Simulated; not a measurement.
All-electron atom: At66+ in [Ar] 3d1 (the NIST ground configuration). Method: Dirac Kohn-Sham, PBE, spin-unpolarised, spherical densities, point nucleus; open shells fill j = l - 1/2 first; computed with a radial shooting solver on a logarithmic mesh with Libxc functionals.

Spin-orbit splittings of the eigenvalues, e(l+1/2) - e(l-1/2), with zeta = 2 splitting/(2l+1) and mean radii in bohr:

2p: occ. 6; splitting (eV) 2638; zeta (eV) 1759; <r> j=l-1/2 0.05156; <r> j=l+1/2 0.06063
3p: occ. 6; splitting (eV) 686.0; zeta (eV) 457.3; <r> j=l-1/2 0.1461; <r> j=l+1/2 0.1601
3d: occ. 1; splitting (eV) 153.6; zeta (eV) 61.43; <r> j=l-1/2 0.1368; <r> j=l+1/2 0.1410

Cost: the run behind this took 0.07 s on one thread (processor not recorded).
